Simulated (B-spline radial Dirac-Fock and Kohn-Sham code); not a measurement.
## Electron momentum distribution of Es: Compton profiles

System: atomic einsteinium, configuration 1s2 2s2 2p6 3s2 3p6 3d10 4s2 4p6 4d10 4f14 5s2 5p6 5d10 5f11 6s2 6p6 6d1 7s1 (not the ground configuration).

Model: the impulse approximation on Dirac-Fock densities. Program: an atomic code on a B-spline grid. pz is in atomic units of momentum; subshell profiles are per electron, for a selection of subshells; open shells are spread over both j values by their weights.

| pz | J total | J 1s1/2 | J 3p3/2 | J 5f5/2 | J 7s1/2 |
| --- | --- | --- | --- | --- | --- |
| 0 | 12.63 | 0.00658 | 0.0346 | 0.149 | 1.85 |
| 0.1 | 12.38 | 0.00658 | 0.0346 | 0.149 | 1.61 |
| 0.2 | 11.77 | 0.00658 | 0.0346 | 0.149 | 1.07 |
| 0.3 | 11.09 | 0.00658 | 0.0346 | 0.149 | 0.562 |
| 0.4 | 10.51 | 0.00658 | 0.0346 | 0.149 | 0.245 |
| 0.5 | 10.05 | 0.00658 | 0.0346 | 0.149 | 0.105 |
| 0.6 | 9.672 | 0.00658 | 0.0346 | 0.149 | 0.0622 |
| 0.8 | 8.972 | 0.00658 | 0.0346 | 0.149 | 0.0548 |
| 1 | 8.275 | 0.00658 | 0.0346 | 0.147 | 0.0456 |
| 1.2 | 7.629 | 0.00658 | 0.0346 | 0.144 | 0.0294 |
| 1.4 | 7.076 | 0.00658 | 0.0346 | 0.140 | 0.0163 |
| 1.6 | 6.623 | 0.00658 | 0.0346 | 0.134 | 0.00847 |
| 1.8 | 6.250 | 0.00658 | 0.0345 | 0.127 | 0.00472 |
| 2 | 5.929 | 0.00658 | 0.0345 | 0.119 | 0.00329 |
| 2.5 | 5.217 | 0.00657 | 0.0345 | 0.0968 | 0.00288 |
| 3 | 4.529 | 0.00657 | 0.0344 | 0.0745 | 0.00246 |
| 4 | 3.323 | 0.00656 | 0.0340 | 0.0390 | 0.000892 |
| 5 | 2.555 | 0.00655 | 0.0333 | 0.0179 | 0.000349 |
| 7 | 1.840 | 0.00651 | 0.0308 | 0.00340 | 0.000270 |
| 10 | 1.199 | 0.00644 | 0.0240 | 0.00167 | 5.56e-05 |
| 15 | 0.6055 | 0.00627 | 0.0111 | 0.00104 | 3.24e-05 |
| 20 | 0.3492 | 0.00604 | 0.00387 | 0.000375 | 8.23e-06 |
| 30 | 0.1431 | 0.00544 | 0.00152 | 3.94e-05 | 3.62e-06 |
| 40 | 0.07001 | 0.00475 | 0.00134 | 4.91e-06 | 1.57e-06 |
| 60 | 0.02338 | 0.00337 | 0.000464 | < 1e-6 | < 1e-6 |
| 100 | 0.005791 | 0.00151 | 4.05e-05 | < 1e-6 | < 1e-6 |

J(0) = 12.63. The 7s1/2 subshell gives the largest part, 15 %.

Mean momentum ⟨p⟩ by subshell (a.u.): 1s1/2 129, 2s1/2 45.8, 2p1/2 59.0, 2p3/2 45.1, 3s1/2 22.4, 3p1/2 26.6, 3p3/2 22.4, 3d3/2 26.9, 3d5/2 25.7, 4s1/2 12.0, 4p1/2 13.6, 4p3/2 11.9, 4d3/2 13.4, 4d5/2 12.9, 4f5/2 14.3, 4f7/2 14.0, 5s1/2 6.18, 5p1/2 6.67, 5p3/2 5.85, 5d3/2 6.00, 5d5/2 5.76, 5f5/2 4.65, 5f7/2 4.49, 6s1/2 2.55, 6p1/2 2.58, 6p3/2 2.06, 6d3/2 0.907, 6d5/2 0.853, 7s1/2 0.565.

Values without a named source are computed, but for edge energies of neutral atoms, which are taken from tables.
